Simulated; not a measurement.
A set of 12 reactions (group exchange), with CCSD(T)/CBS values in kJ/mol:

```csv
reaction,ΔE
`[SiH3]BOC[SiH3]` + `OC(S)S` → `OC([SiH3])(S)S` + `COB[SiH3]`,-1.5
`C=NB(F)[SiH3]` + `C[SiH3]` → `FB([SiH3])C[SiH3]` + `C=N`,72.1
`[F][Zr]([Cl])([Cl])[Cl]` + `C#C` → `C#[C][Zr]([Cl])([Cl])[Cl]` + H–F,142.5
`CCCBO` + `NS` → `CCCBS` + `NO`,178.2
`C=C[SiH](C)S` + BH₃ → `B[SiH](C)S` + `C=C`,26.4
`BC(F)Cl` + `C[SiH2]F` → `C[Si@H](F)[C@@H](F)Cl` + BH₃,28.4
`[SiH3]C1=CC1` + `CF` → `FCC1=CC1` + SiH₄,41.6
`C[CH](C)[GeH3]` + `N[SiH3]` → `N[SiH2][GeH3]` + `CCC`,-31.6
`BN[SiH](C)C` + `O[SiH2][SiH](O)Cl` → `C[Si@@H](O)[Si@H](O)Cl` + `BN[SiH2]C`,0.1
`[CH3][GeH2]/[N]=C\O` + `O=CO` → `[CH3][GeH2][C](=O)O` + `N=CO`,15.9
`CCS(C)(=O)=O` + `c1ccccc1` → `CS(=O)(=O)Cc1ccccc1` + CH₄,-20.3
`[AlH2][CH2][GeH3]` + `BOC=C` → `BO[C](=C)[GeH3]` + `[CH3][AlH2]`,16.0
```

Program: an electronic-structure code. Geometries: PBE0-D4/def2-TZVP. ΔE: electronic, gas phase. CCSD(T)/CBS is the MP2 limit (def2-TZVPP, def2-QZVPP) plus CCSD(T) − MP2 in def2-TZVPP, frozen cores. This one scheme is used for every species. Functionals use def2-TZVPP. B3LYP here is the variant with VWN-RPA as its local correlation; programs differ in this. def2 core potentials past Kr. For Ge, Zr outer-core shells are correlated without core-valence functions, which leaves a few kJ/mol of doubt a bond. Scalar relativity is left out up to krypton. One conformer a species, not always the lowest. Close contacts that the SMILES don't draw, and that count in the energies: Cl···B 2.15 Å in `BC(F)Cl`.

Q: Give the mean, mean absolute and largest difference (level minus CCSD(T)/CBS, kJ/mol) for: PBE-D4, B3LYP-D4, ωB97X-V, ωB97M-V, B2PLYP, PBE, PBE0, B3LYP, HF/def2-TZVPP, MP2/def2-TZVPP, CCSD(T)/def2-TZVPP, HF/def2-QZVPP, SCS-MP2/def2-QZVPP, MP2/CBS(def2). (An estimate is asked.)

A: The calculation gave: 
```json
{"level": "PBE-D4", "mean": "-1.5", "mean absolute": "8.4", "largest": "17.9"}
{"level": "B3LYP-D4", "mean": "0.2", "mean absolute": "4.1", "largest": "13.9"}
{"level": "ωB97X-V", "mean": "0.1", "mean absolute": "4.1", "largest": "19.3"}
{"level": "ωB97M-V", "mean": "1.0", "mean absolute": "3.3", "largest": "14.0"}
{"level": "B2PLYP", "mean": "2.3", "mean absolute": "3.9", "largest": "12.3"}
{"level": "PBE", "mean": "0.4", "mean absolute": "10.0", "largest": "22.7"}
{"level": "PBE0", "mean": "0.9", "mean absolute": "7.8", "largest": "15.4"}
{"level": "B3LYP", "mean": "3.1", "mean absolute": "7.9", "largest": "19.5"}
{"level": "HF/def2-TZVPP", "mean": "4.5", "mean absolute": "9.2", "largest": "17.7"}
{"level": "MP2/def2-TZVPP", "mean": "0.5", "mean absolute": "4.5", "largest": "9.8"}
{"level": "CCSD(T)/def2-TZVPP", "mean": "-0.8", "mean absolute": "1.7", "largest": "-4.6"}
{"level": "HF/def2-QZVPP", "mean": "5.1", "mean absolute": "9.8", "largest": "20.4"}
{"level": "SCS-MP2/def2-QZVPP", "mean": "1.6", "mean absolute": "3.2", "largest": "7.5"}
{"level": "MP2/CBS(def2)", "mean": "1.3", "mean absolute": "4.4", "largest": "9.6"}
```

The largest T1 diagnostic in the set is 0.016, for `O=CO` (customary mark 0.02).

CCSD(T)/CBS is a level of theory with its own doubt, and the functionals carry their triple-zeta basis error, so these figures describe this set and don't rank the functionals.

Wall times of runs on species here (2 to 21 atoms): PBE-D4/def2-TZVPP single point (47 runs), 0.2 to 8 s each on 2 to 4 threads, plus one NVIDIA H100 GPU for 3 of the runs; B3LYP-D4/def2-TZVPP single point (47 runs), 0.25 to 15 s each on 2 to 4 threads, plus one NVIDIA H100 GPU for 3 of the runs; wB97X-V/def2-TZVPP single point (47 runs), 0.4 to 26 s each on 2 to 4 threads, plus one NVIDIA H100 GPU for 3 of the runs; CCSD(T)/def2-QZVPP single point (15 runs), 0.75 s to 9.2 min each on 2 to 4 threads, plus one NVIDIA H100 GPU for 4 of the runs; MP2/def2-QZVPP single point (31 runs), 6 to 59 s each on 2 to 4 threads, plus one NVIDIA H100 GPU for 4 of the runs; PBE0-D4/def2-TZVP vibrational analysis (34 runs), 1.2 s to 12 min each on 2 to 4 threads. They ran on various AMD EPYC, Arm Neoverse and Intel Xeon processors (where recorded). Some hosts and some GPUs were shared with other jobs. The program was a development build.
